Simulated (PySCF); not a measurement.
Geometry:
| atom | x (Å) | y (Å) | z (Å) |
| --- | --- | --- | --- |
| C1 | -2.829 | -0.091 | -0.364 |
| Si2 | -1.416 | 0.437 | 0.783 |
| O3 | -0.037 | -0.287 | 0.338 |
| Si4 | 1.196 | -0.964 | -0.475 |
| Si5 | 2.951 | 0.524 | -0.433 |
| H6 | -3.766 | 0.371 | -0.068 |
| H7 | -2.632 | 0.194 | -1.395 |
| H8 | -2.972 | -1.168 | -0.346 |
| H9 | -1.639 | -0.002 | 2.161 |
| H10 | -1.163 | 1.877 | 0.684 |
| H11 | 0.687 | -1.275 | -1.820 |
| H12 | 1.410 | -2.244 | 0.213 |
| H13 | 3.225 | 1.116 | 0.882 |
| H14 | 4.193 | -0.142 | -0.845 |
| H15 | 2.789 | 1.662 | -1.348 |

PySCF 2.14 calculation with σ from GIAO-PBE0/pcSseg-1 and geometry: GFN2-xTB; a single conformation, in vacuum, no relativistic terms, rapidly exchanging positions averaged.

δ = σ(ref) − σ, references computed at the same level: 13C (σref 186.93) and 1H (σref 31.72) and 29Si (σref 349.16) vs TMS; 17O (σref 336.08) against H2O.

```json
{"atoms": "H9/H10", "nucleus": "1H", "count": "2", "δ (ppm)": "5.17"}
{"atoms": "O3", "nucleus": "17O", "count": "1", "δ (ppm)": "6.6"}
{"atoms": "C1", "nucleus": "13C", "count": "1", "δ (ppm)": "-0.6"}
{"atoms": "Si2", "nucleus": "29Si", "count": "1", "δ (ppm)": "?"}
{"atoms": "H11/H12", "nucleus": "1H", "count": "2", "δ (ppm)": "5.68"}
{"atoms": "Si4", "nucleus": "29Si", "count": "1", "δ (ppm)": "-30.7"}
{"atoms": "Si5", "nucleus": "29Si", "count": "1", "δ (ppm)": "-121.8"}
{"atoms": "H13/H14/H15", "nucleus": "1H", "count": "3", "δ (ppm)": "?"}
{"atoms": "H6/H7/H8", "nucleus": "1H", "count": "3", "δ (ppm)": "?"}
```

**Question.** Estimate the values marked ?.

**Answer.** 
- H13/H14/H15: 3.44 ppm, hydrogen on a silicon bonded to Si
- H6/H7/H8: 0.29 ppm, hydrogen on a methyl carbon bonded to Si; an electropositive neighbour shields it, as in TMS itself
- Si2: -22.8 ppm, silicon bonded to C, O, 2 H

Shifts are as computed. Against solution values, carbons near 30 ppm lie about +3 ppm off and those near 130 ppm about +5 ppm. Of 1211 compounds with measured shifts, 218 miss one by over three times the rms of a fit or turn the order of signals round; such compounds aren't used in these exercises. Experimental scales use liquid or dissolved standards, which lie at an offset from isolated H2O (liquid H2O: subtract about 36 ppm).

The PBE0/pcSseg-1 NMR shielding run behind this (15 atoms in its input) took 24 s of wall time on one thread of AMD EPYC 7R43, with a peak memory of 0.73 GiB. The host was shared with other jobs, which can slow a run.
